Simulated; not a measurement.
The scandium ion Sc3+, 18 electrons, occupied as [Ne] 3s2 3p4 3d2 (not the ground configuration). All-electron calculation, non-relativistic Kohn-Sham, LDA (Slater exchange, VWN5 correlation), spin-polarised, spherical densities, point nucleus; open shells are filled with parallel spins first. Program: a radial shooting solver on a logarithmic mesh with Libxc functionals.

Normalised radial functions P(r) = r R(r), r in bohr:

```
   r/bohr * 3s up, o 3d down (the largest magnitude, 1.09, reaches the edge; | marks zero, & curves that meet)
 0.002688                             o*
 0.003417                             o *
 0.004378                             o *
 0.005566                             o  *
 0.007075                             o  *
 0.009067                             o   *
  0.01153                             o    *
  0.01465                             o    *
  0.01878                             o     *
  0.02387                             o      *
  0.03035                             o       *
  0.03889                             o       *
  0.04943                             o      *
  0.06284                             o     *
  0.08053                             o  *
   0.1024                            *|o
   0.1301                       *     |o
   0.1668                  *          | o
    0.212               *             |   o
   0.2695               *             |     o
   0.3454                     *       |        o
   0.4391                             |*          o
   0.5582                             |            *  o
   0.7096                             |                  o   *
   0.9093                             |                    o     *
    1.156                             |                   o   *
    1.469                             |                *o
    1.883                             |        *    o
    2.394                             |  *     o
    3.043                             |*   o
      3.9                             * o
    4.957                             *o
```

3s up: eigenvalue -89.772 eV, 2 radial nodes at r = 0.0973, 0.427 bohr, <r> = 1.05 bohr, 90 % of the charge inside 1.57 bohr. 3d down (empty): eigenvalue -31.959 eV, 0 radial nodes, <r> = 1.36 bohr, 90 % of the charge inside 2.24 bohr.

Timing: the calculation behind this took 0.1 s of wall time on one thread (processor not recorded).
